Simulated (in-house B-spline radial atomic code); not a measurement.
Fm is squeezed into an impenetrable sphere of radius R (the orbitals vanish at R). Computed with a radial B-spline atomic code at the basis-set limit: Dirac-Hartree-Fock, average of configuration, Fermi nucleus of rms radius 5.88517 fm.

Energies in eV above the free atom in [Rn] 5f12 7s2:

| R (bohr) | highest level (eV) | [Rn] 5f12 7s2 | [Rn] 5f13 7s1 | [Rn] 5f12 7s1 7d1 |
| --- | --- | --- | --- | --- |
| 8.81 | -5.29 | 0.2404 | 3.972 | 8.92 |
| 5.59 | -2.58 | 4.425 | 6.791 | 23.39 |
| 4.65 | 1.15 | 11.3 | 11.27 | 38.57 |
| 4.22 | 4.59 | 18.2 | 15.9 | 51.35 |
| 3.75 | 11.1 | 32.39 | 25.76 | 74.45 |
| 2.83 | 47 | 128.2 | 97.12 | 201.2 |
| 2.62 | 65.6 | 186.3 | 142.3 | 270.7 |
| 2.09 | 161 | 544.3 | 432.4 | 671.7 |
| 1.67 | 360 | 1514 | 1256 | 1700 |
| 1.34 | 753 | 3979 | 3431 | 4240 |

(1) Does [Rn] 5f13 7s1 fall below [Rn] 5f12 7s2 under compression?

(2) Does [Rn] 5f12 7s1 7d1 fall below [Rn] 5f12 7s2 under compression?

The highest level is first positive in the row R = 4.65 bohr, pushed up by confinement above the zero of the free ion's potential. Each configuration is held fixed and needn't be the lowest in the sphere.

Answers

(1) Yes, between R = 5.59 and 4.65 bohr the order changes (near 4.66 bohr by linear interpolation).

(2) No, it stays above over the whole range.

Cost: 31 timed runs behind this took 0.83 to 2.6 s of wall time each (median 1.1 s), on one thread (processor not recorded).
